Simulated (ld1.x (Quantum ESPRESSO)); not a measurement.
# Scattering properties, PAW potential for Mg (Z = 12)

- Element: Mg (Z = 12)
- Generator: ld1.x (Quantum ESPRESSO) 7.5
- Type: PAW
- Functional: LDA (PZ)
- Relativity: scalar-relativistic
- Frozen core: [He]
- Valence charge: 10
- Reference configuration: 2s2 2p6 3s0 3p0 (charge +2)
- Partial waves: 2s (bound): rcut 1.30, rcutus 1.35 bohr; 3s (bound, empty): rcut 1.30, rcutus 1.35 bohr; 2p (bound): rcut 1.00, rcutus 1.40 bohr; 3p (bound, empty): rcut 1.00, rcutus 1.40 bohr; 3d channel at 0.2 Ry: rcut 1.40, rcutus 1.50 bohr; 3d channel at 2.25 Ry: rcut 1.40, rcutus 1.50 bohr
- Local potential: all-electron potential smoothed inside 1.00 bohr (lloc = -1)
- Core correction: Bessel-smoothed model core inside 1.00 bohr
- Augmentation charge: BESSEL, radius 1.00 bohr

The phase is arctan(r·u′/u) with u = r·R(r), unwrapped; energies in Ry, scanned from -9 to 5 Ry. A pole is an energy at which the radial function vanishes at the test radius. The pseudo phase is shifted by a multiple of π to meet the all-electron one at the reference energy, and phase errors are pseudo minus all-electron; the curves can meet again beyond the range given. Levels narrower than the energy grid can be missing from the lists of poles.

Problem. For each channel, where are the poles, and over which energies does the pseudopotential scatter like the atom?

Solution.

| channel | radius (bohr) | reference energy (Ry) | poles, all-electron | poles, pseudo | unbroken range about the reference energy with phases within 0.05 rad | phase error 1 Ry above the reference energy (rad) |
| --- | --- | --- | --- | --- | --- | --- |
| s | 1.64 | -1.32 | -7.09 | -7.09 | the whole range | -0.002 |
| p | 1.64 | -0.93 | -4.64 | -4.64 | the whole range | -0.004 |
| d | 1.64 | 0.20 | none | none | the whole range | +0.000 |

The ghost test of this file was not conclusive. Its overlap operator is not positive definite in a basis up to 400 Ry (lowest eigenvalue s -0.40), so the file is unfit for use: the generalised eigenproblem breaks down once the basis is large enough, and its test numbers describe a broken file.

Phases in the s channel:

| E (Ry) | all-electron | pseudo |
| --- | --- | --- |
| -9.00 | 1.280 | 1.276 |
| -8.76 | 1.264 | 1.260 |
| -8.52 | 1.241 | 1.237 |
| -8.28 | 1.207 | 1.203 |
| -8.04 | 1.147 | 1.143 |
| -7.80 | 1.008 | 1.002 |
| -7.56 | 0.361 | 0.351 |
| -7.32 | -1.269 | -1.269 |
| -7.08 | -1.579 | -1.580 |
| -6.84 | -1.675 | -1.676 |
| -6.60 | -1.724 | -1.725 |
| -6.36 | -1.755 | -1.756 |
| -6.12 | -1.778 | -1.779 |
| -5.88 | -1.796 | -1.797 |
| -5.64 | -1.812 | -1.814 |
| -5.40 | -1.827 | -1.829 |
| -5.16 | -1.841 | -1.843 |
| -4.92 | -1.856 | -1.857 |
| -4.68 | -1.870 | -1.871 |
| -4.44 | -1.885 | -1.886 |
| -4.20 | -1.900 | -1.901 |
| -3.96 | -1.917 | -1.917 |
| -3.72 | -1.934 | -1.935 |
| -3.48 | -1.954 | -1.954 |
| -3.24 | -1.975 | -1.976 |
| -3.00 | -1.999 | -1.999 |
| -2.76 | -2.026 | -2.026 |
| -2.52 | -2.056 | -2.057 |
| -2.28 | -2.091 | -2.091 |
| -2.04 | -2.132 | -2.132 |
| -1.80 | -2.180 | -2.180 |
| -1.56 | -2.238 | -2.238 |
| -1.32 | -2.307 | -2.307 |
| -1.08 | -2.392 | -2.392 |
| -0.84 | -2.496 | -2.497 |
| -0.60 | -2.626 | -2.626 |
| -0.36 | -2.784 | -2.785 |
| -0.12 | -2.971 | -2.974 |
| 0.12 | -3.180 | -3.185 |
| 0.36 | -3.397 | -3.403 |
| 0.60 | -3.601 | -3.609 |
| 0.84 | -3.780 | -3.788 |
| 1.08 | -3.929 | -3.938 |
| 1.32 | -4.051 | -4.059 |
| 1.56 | -4.149 | -4.157 |
| 1.80 | -4.229 | -4.237 |
| 2.04 | -4.295 | -4.302 |
| 2.28 | -4.349 | -4.356 |
| 2.52 | -4.395 | -4.402 |
| 2.76 | -4.434 | -4.440 |
| 3.00 | -4.468 | -4.474 |
| 3.24 | -4.497 | -4.503 |
| 3.48 | -4.522 | -4.528 |
| 3.72 | -4.545 | -4.551 |
| 3.96 | -4.565 | -4.571 |
| 4.20 | -4.584 | -4.589 |
| 4.44 | -4.600 | -4.606 |
| 4.68 | -4.615 | -4.621 |
| 4.92 | -4.630 | -4.635 |

Time and hardware: the calculation behind this needed 1.1 s of wall time on one thread (processor not recorded).
